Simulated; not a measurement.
Reactions of `N[SiH](O)BO`.

Computed with an electronic-structure code on PBE0-D4/def2-TZVP structures; ΔE is electronic, products minus reactants. CCSD(T)/CBS is the MP2 limit (def2-TZVPP, def2-QZVPP) plus CCSD(T) − MP2 in def2-TZVPP, frozen cores. This one scheme is used for every species. DFT in def2-TZVPP. B3LYP here is the variant with VWN-RPA as its local correlation; programs differ in this. Open shells (•) are unrestricted, without spin–orbit coupling. Elements past krypton have def2 core potentials. For Br, Sn outer-core shells are correlated without core-valence functions, which leaves a few kJ/mol of doubt a bond. Scalar relativity is left out up to krypton. Each species was taken in one conformer, which may not be the lowest.

```
                                                             reaction  CCSD(T)/CBS(def2) (kcal/mol)
            `N[SiH](O)BO` + `CN[SiH2]N` → `N[SiH2]N[SiH](N)O` + `CBO`                         -52.5
          `N[SiH](O)BO` + `CO[SiH2]SC` → `CS[SiH2]BO` + `CO[SiH](N)O`                          -5.3
                         `N[SiH](O)BO` + CH₃SH → `CS[SiH](N)O` + `BO`                         -24.0
                            `N[SiH](O)BO` + H–F → `N[SiH](O)F` + `BO`                             ?
      `N[SiH](O)BO` + `CNB(F)[SiH3]` → `CN[SiH](N)O` + `OBB(F)[SiH3]`                          17.7
             `N[SiH](O)BO` + `[OH][SnH3]` → `OBO` + `N[SiH](O)[SnH3]`                         -40.7
                      `N[SiH](O)BO` + `CCBr` → `OBCBr` + `C[SiH](N)O`                         -20.0
              `N[SiH](O)BO` + `C[SiH2]C` → `C[SiH2]BO` + `C[SiH](N)O`                          -3.0
                                `N[SiH](O)BO` → `[BH]O`• + `N[SiH]O`•                             ?
`N[SiH](O)BO` + `C[SiH2]N[SiH2]O` → `OBN[SiH2]O` + `C[SiH2][SiH](N)O`                             ?
```

(1) Fill in the missing values. (Best estimate.)

Largest T1 diagnostic: 0.016, for `[BH]O`•.

## Answers

(1) The program gave: `N[SiH](O)BO` + H–F → `N[SiH](O)F` + `BO`: -46.6 kcal/mol; `N[SiH](O)BO` → `[BH]O`• + `N[SiH]O`•: +88.8 kcal/mol; `N[SiH](O)BO` + `C[SiH2]N[SiH2]O` → `OBN[SiH2]O` + `C[SiH2][SiH](N)O`: -16.5 kcal/mol.

Wall-clock times of runs on species here (2 to 15 atoms): PBE0-D4/def2-TZVPP single point (28 runs), 0.15 to 12 s each on 2 to 4 threads, plus one NVIDIA H100 GPU for 3 of the runs; PBE0-D4/def2-TZVP vibrational analysis (17 runs), 1.2 s to 2.9 min each on 2 to 4 threads, plus one NVIDIA H100 GPU for one of the runs. They ran on various AMD EPYC, Arm Neoverse and Intel Xeon processors (where recorded). Some hosts and some GPUs were shared with other jobs. The program was a development build.
